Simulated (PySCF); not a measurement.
**Correlation energy of At (astatine, neutral)**

[Xe] 4f14 5d10 6s1 6p6, 2S determinant (an excited configuration). Calculation: PySCF 2.14, in ANO-RCC-VTZP (8s7p5d3f2g, 93 functions); the spin-free X2C one-electron Hamiltonian (Gaussian nucleus). Frozen: [Kr] 4d10 4f14; 25 electrons correlated.

```
  level  correlation energy (mhartree)
   CCSD                        -779.27
    (T)                         -57.15
CCSD(T)                        -836.42
```

Diagnostics: T1 = 0.016, D1 = 0.0618, largest double amplitude 0.208.

Problem. Is a single reference adequate?

Solution. Not fully. A double-excitation amplitude exceeds 0.15, a sign of near-degeneracy.
